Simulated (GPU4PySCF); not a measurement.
GPU4PySCF input file for W(Cp)2(H)2 (C₁₀H₁₂W), SMILES [WH2+2].c1cc[cH-]c1.c1cc[cH-]c1 (of its parts, which are bonded in the computed structure), neutral, multiplicity 1, B3LYP-D3(BJ)/def2-TZVP. Geometry optimised at B3LYP-D3(BJ)/def2-TZVP. The spin state was assumed, not searched. The isomer is the one that the SMILES or the coordinates give; other isomers of the formula were not compared. The def2 effective core potentials stand for the cores of W; spin–orbit coupling is left out.

```python
import numpy as np
import cupy as cp
from pyscf import gto, lo
from gpu4pyscf import dft
from gpu4pyscf.properties import polarizability, raman as raman_tools
from pyscf.hessian import thermo

mol = gto.M(
    atom='''
    W     0.00000000   -0.00000001   -0.21487045
    C     1.80060180    1.16482834    0.62170492
    C     2.22844043    0.70512810   -0.65489836
    C     2.22844043   -0.70512814   -0.65489831
    C     1.80060180   -1.16482831    0.62170500
    C     1.54677971    0.00000005    1.42147418
    H     1.75219374    2.19086240    0.94140090
    H     2.47553522    1.33024804   -1.49497108
    H     2.47553522   -1.33024813   -1.49497100
    H     1.75219374   -2.19086234    0.94140104
    H     1.27118909    0.00000008    2.46166348
    C    -1.80060181   -1.16482831    0.62170500
    C    -2.22844044   -0.70512815   -0.65489831
    C    -2.22844043    0.70512811   -0.65489835
    C    -1.80060181    1.16482835    0.62170492
    C    -1.54677972    0.00000005    1.42147417
    H    -1.75219374   -2.19086234    0.94140104
    H    -2.47553523   -1.33024814   -1.49497099
    H    -2.47553524    1.33024804   -1.49497108
    H    -1.75219374    2.19086240    0.94140090
    H    -1.27118910    0.00000008    2.46166347
    H    -0.00000000   -1.08048310   -1.53484126
    H    -0.00000001    1.08048299   -1.53484133
    ''',
    basis='def2-TZVP',
    ecp={'W': 'def2-tzvp'},
    charge=0,
    spin=0,
    max_memory=12000,
    verbose=3,
)
mf = dft.RKS(mol, xc='b3lyp').density_fit(auxbasis='def2-universal-jkfit')
mf.disp = 'd3bj'
mf.grids.atom_grid = (99, 590)
mf.conv_tol = 1e-11
mf.max_cycle = 100
mf.kernel()
# [left out here: the lines that compute and print the analytic Hessian (its translational invariance restored by hand, since the grid's response is missing), thermochemistry and intensities]
```

Output:

```
converged SCF energy = -455.603108429112

WARN: DFTD3 does not support analytical Hessian, using finite difference


WARN: Mole.unit (angstrom) is changed to Bohr

temperature 298.1500 [K]
pressure 101325.00 [Pa]
Rotational constants [GHz] 2.07548 0.82837 0.81809
Symmetry number 2
Zero-point energy (ZPE) 0.18413 [Eh]   483440.059 [J/mol]
                           tot       elec      trans        rot        vib
Entropy [J/mol/K]       400.248      0.000    180.531    118.981    100.736
Cv [J/mol/K]            170.135      0.000     12.472     12.472    145.192
Cp [J/mol/K]            178.450      0.000     20.786     12.472    145.192
Internal energy [J/mol]                      3718.434   3718.434 501212.425
Internal energy [Eh]   -455.40937  -455.60311
Enthalpy [J/mol]                             6197.391   3718.434 501212.425
Enthalpy [Eh]          -455.40843
Gibbs free energy [J/mol]                  -47628.067 -31755.724 471177.995
Gibbs free energy [Eh] -455.45388
mode   freq/cm-1   IR/(km/mol)   Raman/(A^4/amu)   depolarisation
   1       67.95         0.000             0.203            0.750
   2      102.53        10.296             0.116            0.750
   3      136.16         4.269             0.854            0.495
   4      271.69         6.962             0.702            0.750
   5      309.20         1.040            21.299            0.142
   6      318.48         4.447             1.374            0.750
   7      367.61         0.000             8.962            0.750
   8      373.37         0.236             5.625            0.750
   9      386.12         3.314             2.460            0.639
  10      565.74         0.287             0.157            0.750
  11      604.00         0.000             0.840            0.750
  12      605.81         0.461             0.837            0.652
  13      609.59         3.738             0.028            0.750
  14      623.39         0.022             1.050            0.750
  15      724.19         2.257             1.433            0.616
  16      772.62        32.075             0.529            0.750
  17      776.06         0.000             2.248            0.750
  18      805.26         0.337             0.114            0.750
  19      811.96        10.453             0.315            0.700
  20      834.10        58.553             3.952            0.750
  21      845.56         6.834             0.000            0.750
  22      847.06         0.000             2.278            0.750
  23      850.40         0.000             0.347            0.750
  24      856.05         0.794             0.677            0.750
  25      858.20         0.906             1.284            0.099
  26      864.40         0.000             0.366            0.750
  27      868.89         0.412             2.299            0.402
  28      893.05         1.174             0.381            0.157
  29      915.66        19.107             3.984            0.750
  30      935.97         3.543             0.503            0.750
  31      958.99         0.000             4.848            0.750
  32     1006.19         9.428             2.900            0.750
  33     1011.88        17.947             4.641            0.049
  34     1014.31         0.000             4.639            0.750
  35     1023.64        20.703             0.004            0.750
  36     1067.10         0.000             0.001            0.750
  37     1075.75         1.832             8.046            0.750
  38     1091.90         0.105             0.029            0.750
  39     1092.53         2.716            10.798            0.658
  40     1122.95        21.275             0.362            0.750
  41     1124.55         2.268           116.387            0.010
  42     1288.59         0.000             0.084            0.750
  43     1289.39         0.024             0.045            0.750
  44     1363.16         0.000             0.415            0.750
  45     1373.36         0.136             3.102            0.750
  46     1388.10         0.255             0.003            0.750
  47     1396.74         3.294             2.943            0.713
  48     1454.99         2.447             0.327            0.750
  49     1456.26         0.000            21.138            0.750
  50     1457.85        13.484            15.057            0.750
  51     1457.87         2.923             0.724            0.206
  52     1945.64        53.179            51.101            0.750
  53     1964.35        83.399           114.982            0.033
  54     3245.82         0.013             1.915            0.750
  55     3249.38         0.397           137.801            0.742
  56     3251.84         0.000             1.376            0.750
  57     3252.42         0.078           137.202            0.750
  58     3261.21         1.803            40.400            0.750
  59     3262.97         1.834            46.632            0.266
  60     3263.23         0.123            63.556            0.750
  61     3263.24         0.705            11.228            0.750
  62     3273.63         0.372            28.670            0.749
  63     3273.95         0.099           456.659            0.031
max |gradient| / (hartree/bohr): 1.29461356766514e-05
APT charges: [-0.4969 -0.024   0.0188  0.0188 -0.024   0.0773  0.0398  0.0677  0.0677
  0.0398  0.0451 -0.024   0.0187  0.0187 -0.024   0.0774  0.0398  0.0677
  0.0677  0.0398  0.0451 -0.0784 -0.0785]
```

The calculation finished and met its thresholds.
